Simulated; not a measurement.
Redistribution: C3H7I + C2H4ClI → C3H6I2 + C2H5Cl

Gas-phase species: C3H7I (2-iodopropane) `CC(C)I`, singlet; C2H4ClI `CC(Cl)I`, singlet; C3H6I2 (1,2-diiodopropane) `CC(I)CI`, singlet; C2H5Cl (chloroethane) `CCCl`, singlet. The partners trade H for I; both sit on C, so the bond types are kept.

Shapes, held fixed at every level: PBE0-D4/def2-TZVP. Flexible molecules stand in one conformer, not always the lowest. Programs: an electronic-structure code. The zero-point and thermal change to 298 K, harmonic and unscaled (PBE0-D4/def2-TZVP), is +1.9 kJ/mol.

| level | kind | ΔH(298 K) (kJ/mol) | less CCSD(T)/def2-TZVPP |
| --- | --- | --- | --- |
| HF/def2-TZVPP | Hartree–Fock | -17.6 | -4.2 |
| SPW92/def2-TZVPP | LDA | -8.8 | +4.6 |
| r2SCAN-D4/def2-TZVPP | meta-GGA | -11.3 | +2.1 |
| PBE0-D4/def2-TZVPP | global hybrid | -13.1 | +0.3 |
| wB97X-V/def2-TZVPP | range-separated hybrid | -11.4 | +2.0 |
| B2PLYP/def2-TZVPP | double hybrid | -12.6 | +0.8 |
| CCSD(T)/def2-TZVPP | coupled cluster or CI | -13.4 | 0.0 |

The highest level, CCSD(T)/def2-TZVPP, gives ΔH(298 K) = -13.4 kJ/mol; the levels span -17.6 to -8.8. The column of differences is taken from that level and isn't an error. No measured value is set beside it here. For atoms past krypton def2 sets carry core potentials with scalar relativity. Outer-core shells of I are correlated, in sets that cover them unevenly.

Timing: 28 timed runs behind this (inputs of 8 to 11 atoms) needed 0.95 s to 2.6 min of wall time each (median 4.5 s), on 2 to 4 threads of various AMD EPYC and Arm Neoverse processors (where recorded), plus one NVIDIA H100 GPU for 7 of the runs. Some hosts and some GPUs were shared with other jobs. The program was a development build.
